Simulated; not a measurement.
Consider the redistribution: `[CH3][Ga]([NH2])[Cl]` + `C[SiH](F)CN` → `[NH2][Ga]([NH2])[Cl]` + `CC[SiH](C)F`.

Isolated molecules relaxed with PBE0-D4/def2-TZVP; ΔE leaves out vibrations. CCSD(T)/CBS adds triple-zeta CCSD(T) − MP2 to the extrapolated MP2 energy (def2 sets, frozen cores). Functionals use def2-TZVPP. B3LYP here is the variant with VWN-RPA as its local correlation; programs differ in this. For Ga outer-core shells are correlated without core-valence functions, which leaves a few kJ/mol of doubt a bond. Scalar relativity is left out up to krypton. Each species was taken in one conformer, which may not be the lowest.

(1) Is it downhill or uphill in electronic energy at CCSD(T)/CBS, and by how much? (Best estimate.)

(2) What do these levels give: B2PLYP, PBE, PBE0, B3LYP, CCSD(T)/def2-TZVPP, HF/CBS(def2)? (Estimate.)

Largest T1 diagnostic among the species: 0.012.

## Answers

(1) The program gave: Downhill: ΔE = -76.4 kJ/mol.

(2) Computed: B2PLYP -74.5, PBE -65.2, PBE0 -69.5, B3LYP -69.6, CCSD(T)/def2-TZVPP -76.6, HF/CBS(def2) -81.6 kJ/mol.

From PBE to PBE0 (25 % exact exchange), in def2-TZVPP and without D4, ΔE moves by −4.3 kJ/mol.

Wall times of runs on species here (8 to 14 atoms): PBE0-D4/def2-TZVPP single point (4 runs), 1.3 to 3.9 s each; PBE0-D4/def2-TZVP vibrational analysis (3 runs), 81 to 90 s each. They ran on 4 threads of various AMD EPYC and Arm Neoverse processors. The hosts were shared, and the program was a development build.
